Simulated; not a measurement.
Cd+, configuration [Kr] 4d10 5s1.

All-electron calculation, scalar-relativistic Kohn-Sham, LDA (Slater exchange, Perdew-Wang correlation), spin-polarised, spherical densities, point nucleus; open shells are filled with parallel spins first (spin-orbit coupling, left out, can overturn this in heavy ions). Program: a radial shooting solver on a logarithmic mesh with Libxc functionals.

Energy parts (eV):
| part | energy |
|---|---|
| total | -152091.657 |
| kinetic | 158222.704 |
| electron-nucleus | -367460.626 |
| Hartree | 61200.444 |
| exchange-correlation | -4054.179 |

Orbitals (lengths in bohr, moments of r in powers of bohr):
orbital  occ.  eigenvalue (eV)   <1/r>
1s up       1        -26502.33   50.59
1s down     1        -26502.30   50.59
2s up       1        -3942.970   11.51
2s down     1        -3942.962   11.51
2p up       3        -3541.172   11.11
2p down     3        -3541.162   11.11
3s up       1        -741.5774   4.056
3s down     1        -741.5551   4.056
3p up       3        -609.7650   3.866
3p down     3        -609.7428   3.866
3d up       5        -402.8182   3.641
3d down     5        -402.8002   3.641
4s up       1        -114.7448   1.577
4s down     1        -114.7072   1.577
4p up       3         -75.9129   1.419
4p down     3         -75.8535   1.420
4d up       5         -20.8252   1.057
4d down     5         -20.6017   1.065
5s up       1         -13.8018  0.4880
5s down     0         -12.9769  0.4881

The highest occupied level is 5s up at -13.802 eV. Spin moment in Bohr magnetons: 1. Summed over all electrons, <r^2> = 38.19 bohr^2, which gives a Langevin (diamagnetic) susceptibility term of -30.2 x 10^-6 cm^3/mol. For comparison, the ionisation energy in NIST's Atomic Spectra Database is 16.908 eV (measured). In exact Kohn-Sham theory the highest level is minus the ionisation energy, but local and semilocal functionals leave it too shallow, through self-interaction and a potential that decays too fast; potentials with the right tail come closer.

The calculation behind this took 0.21 s of wall time on one thread (processor not recorded).
